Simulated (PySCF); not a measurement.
BP86 on Po⁻ (polonium, charge -1), [Xe] 4f14 5d10 6s2 6p5, 2P determinant. Computed with PySCF 2.14 in aug-cc-pVTZ-PP with ECP60MDF, with scalar relativity through the core potential.

```
cycle= 1 E= -238.024620685697  delta_E= -0.012  |g|= 0.0149  |ddm|= 0.543
cycle= 2 E= -238.024602451485  delta_E= 1.82e-05  |g|= 0.0186  |ddm|= 0.0853
cycle= 3 E= -238.024852571465  delta_E= -0.00025  |g|= 0.00241  |ddm|= 0.0475
cycle= 4 E= -238.024855276167  delta_E= -2.7e-06  |g|= 0.000283  |ddm|= 0.00381
cycle= 5 E= -238.024855388147  delta_E= -1.12e-07  |g|= 0.000113  |ddm|= 0.00161
cycle= 6 E= -238.024855404337  delta_E= -1.62e-08  |g|= 5.23e-06  |ddm|= 0.000411
cycle= 7 E= -238.024855404378  delta_E= -4.11e-11  |g|= 4.86e-07  |ddm|= 3.13e-05
converged SCF energy = -238.024855404378  <S^2> = 0.75325166  2S+1 = 2.003249
```

Highest occupied orbital energy: 0.607 eV; ⟨L²⟩ = 2.03; populations by l: s 4.00, p 11.00, d 10.00, f 0.00.

Question: Can this result be used?

Answer: With care. Self-consistency was reached. Energies and moments cover only the electrons outside the core potential. Spin-orbit coupling, absent here, splits the open shell strongly. At BP86 the highest occupied level has a positive energy, so only the finite basis holds that electron; in a semilocal or global hybrid functional this comes from self-interaction and does not mean that the real anion is unbound.
